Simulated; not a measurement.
The numbers below are computed, except where a source is named.
Ag2+, configuration [Ar] 3d10 4s2 4p5 4d9 5d1 (not the ground configuration).

Level of theory: Dirac Kohn-Sham, BLYP, spin-unpolarised, spherical densities, finite nucleus; open shells fill j = l - 1/2 first; Fermi nuclear charge, rms radius 4.5454 fm (a radial shooting solver on a logarithmic mesh with Libxc functionals).

Energy parts (eV):
| part | energy |
|---|---|
| total | -144597.168 |
| kinetic | 151331.858 |
| electron-nucleus | -349194.697 |
| Hartree | 57314.029 |
| exchange-correlation | -4048.358 |

Orbitals (lengths in bohr, moments of r in powers of bohr):
orbital  occ.  eigenvalue (eV)     <r^2>
1s1/2       2        -25354.64  0.001308
2s1/2       2        -3761.806   0.02140
2p1/2       2        -3498.873   0.01599
2p3/2       4        -3323.416   0.01731
3s1/2       2        -717.6113    0.1553
3p1/2       2        -612.9606    0.1507
3p3/2       4        -581.9933    0.1598
3d3/2       4        -396.5302    0.1408
3d5/2       6        -390.2919    0.1435
4s1/2       2        -127.7731    0.9231
4p1/2       2         -94.4476     1.061
4p3/2       3         -89.1520     1.126
4d3/2       4         -37.9098     1.814
4d5/2       5         -37.2276     1.854
5d3/2       1          -9.6133     20.23
5d5/2       0          -9.5575     20.47

The highest occupied level is 5d3/2 at -9.613 eV. Summed over all electrons, <r^2> = 46.92 bohr^2, which gives a Langevin (diamagnetic) susceptibility term of -37.2 x 10^-6 cm^3/mol. The density falls to 0.001 e/bohr^3 at r = 4.53 bohr.

The run behind this took 0.11 s of wall time on one thread (processor not recorded).
